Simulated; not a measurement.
Reactions of `[NH2][ZnH]`.

Isolated molecules relaxed with PBE0-D4/def2-TZVP; ΔE leaves out vibrations. CBS: MP2 limit from def2 TZ/QZ plus the TZ coupled-cluster correction, frozen cores. This one scheme is used for every species. Functionals use def2-TZVPP. def2 core potentials past Kr. For Br, Sn outer-core shells are correlated without core-valence functions, which leaves a few kJ/mol of doubt a bond. Scalar relativity is left out up to krypton. Each species was taken in one conformer, which may not be the lowest. Close contacts that the SMILES don't draw, and that count in the energies: Zn···N 2.48 Å in `NC[CH2][ZnH]`.

| reaction | ωB97M-V (kcal/mol) | ωB97X-V (kcal/mol) | CCSD(T)/CBS(def2) (kcal/mol) |
| --- | --- | --- | --- |
| `[NH2][ZnH]` + `CCC` → `CC[CH2][ZnH]` + NH₃ | 11.5 | 12.4 | 11.9 |
| `[NH2][ZnH]` + `FCCOCF` → `[NH2][Zn][O]CF` + `CCF` | -28.8 | -29.0 | -31.9 |
| `[NH2][ZnH]` + `CCO[SiH2]N` → `[NH2][Zn][NH2]` + `CCO[SiH3]` | 14.9 | 13.7 | 12.4 |
| `[NH2][ZnH]` + `C[SiH2]N` → `C[SiH2][NH][ZnH]` + NH₃ | -4.8 | -4.8 | -5.6 |
| `[NH2][ZnH]` + `N=C1O[SiH]1O` → `[NH2][Zn][OH]` + `N=C1O[SiH2]1` | 21.8 | 20.4 | 18.8 |
| `[NH2][ZnH]` + `CCN` → `NC[CH2][ZnH]` + NH₃ | 6.5 | 7.5 | 7.3 |
| `[NH2][ZnH]` + `[Br][SnH]([Br])[Br]` → `[NH2][Zn][Br]` + `[Br][SnH2][Br]` | -10.9 | -11.5 | -11.5 |
| `[NH2][ZnH]` + H₂ → `[ZnH2]` + NH₃ | -0.8 | -0.4 | 1.3 |
| `[NH2][ZnH]` + `O[SiH2][SiH2][SnH3]` → `O[SiH2][SiH2][ZnH]` + `[NH2][SnH3]` | 8.6 | 8.7 | 9.9 |
| `[NH2][ZnH]` + `B[SiH2]OC[SiH3]` → `[SiH3]C[O][ZnH]` + `B[SiH2]N` | 4.5 | 4.4 | 4.4 |

Largest T1 diagnostic: 0.017, for `N=C1O[SiH2]1`.

Wall times of runs on species here (2 to 14 atoms): PBE0-D4/def2-TZVPP single point (28 runs), 0.05 to 14 s each on 2 to 4 threads; PBE0-D4/def2-TZVP vibrational analysis (24 runs), 0.15 s to 4.9 min each on 2 to 4 threads, plus one NVIDIA H100 GPU for one of the runs. They ran on various AMD EPYC, Arm Neoverse and Intel Xeon processors (where recorded). Some hosts and some GPUs were shared with other jobs. The program was a development build.
